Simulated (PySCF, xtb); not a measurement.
C3H7BeI, SMILES C[CH](C)[Be][I]. One conformer was computed; it need not be the lowest.

Harmonic wavenumbers (cm⁻¹) from xtb with GFN2-xTB at its own minimum, in rising order: 40, 61, 216, 218, 233, 235, 354, 416, 896, 944, 954, 997, 1004, 1092, 1170, 1270, 1308, 1417, 1431, 1505, 1516, 1517, 1524, 2855, 2978, 2982, 3009, 3014, 3021, 3021.

Q: What does PBE-D3(BJ)/def2-SVP (PySCF) give at its own minimum? (An estimate is asked for; the answer gives what the named calculation found.)

A: 69, 94, 223, 230, 257, 349, 377, 417, 843, 884, 927, 952, 966, 1056, 1139, 1212, 1253, 1331, 1350, 1405, 1422, 1424, 1433, 2906, 2937, 2937, 3013, 3015, 3041, 3041. Paired by order, the mean absolute difference is 46 cm⁻¹ and the zero-point energies are 58.9 and 57.9 kcal/mol.
